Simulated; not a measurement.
The nuclear charge of neutral rutherfordium is varied continuously with 104 electrons held in [Rn] 5f14 6d2 7s2. All-electron calculation, scalar-relativistic Kohn-Sham, PBE, spin-polarised, spherical densities, point nucleus; open shells are filled with parallel spins first (spin-orbit coupling, left out, can overturn this in heavy ions). Program: a radial shooting solver on a logarithmic mesh with Libxc functionals. By the Hellmann-Feynman theorem dE/dZ = E(electron-nucleus)/Z, the electronic potential at the nucleus. The scalar-relativistic energy here is not variational (the density holds large components alone), so the two differ by a part that grows with Z.

Z = 103.8: E (hartree) -38328.1787; E(electron-nucleus)/Z (hartree) -963.486; HOMO 6d; e(HOMO) (eV) -1.142; <r> HOMO (bohr) 3.014
Z = 104: E (hartree) -38524.8073; E(electron-nucleus)/Z (hartree) -967.106; HOMO 6d; e(HOMO) (eV) -2.484; <r> HOMO (bohr) 2.804
Z = 104.2: E (hartree) -38722.1955; E(electron-nucleus)/Z (hartree) -970.738; HOMO 6d; e(HOMO) (eV) -3.983; <r> HOMO (bohr) 2.650
Z = 104.4: E (hartree) -38920.3460; E(electron-nucleus)/Z (hartree) -974.381; HOMO 6d; e(HOMO) (eV) -5.611; <r> HOMO (bohr) 2.530
Z = 104.6: E (hartree) -39119.2617; E(electron-nucleus)/Z (hartree) -978.038; HOMO 6d; e(HOMO) (eV) -7.350; <r> HOMO (bohr) 2.431
Z = 104.8: E (hartree) -39318.9458; E(electron-nucleus)/Z (hartree) -981.709; HOMO 6d; e(HOMO) (eV) -9.189; <r> HOMO (bohr) 2.347
Z = 105: E (hartree) -39519.4014; E(electron-nucleus)/Z (hartree) -985.394; HOMO 6d; e(HOMO) (eV) -11.119; <r> HOMO (bohr) 2.275

The central difference of E at Z = 104 is -985.042 hartree, to compare with the third column; the second derivative is -19 hartree.

Run times: 7 timed runs behind this needed 0.45 to 0.49 s of wall time each (median 0.47 s), on one thread (processor not recorded).
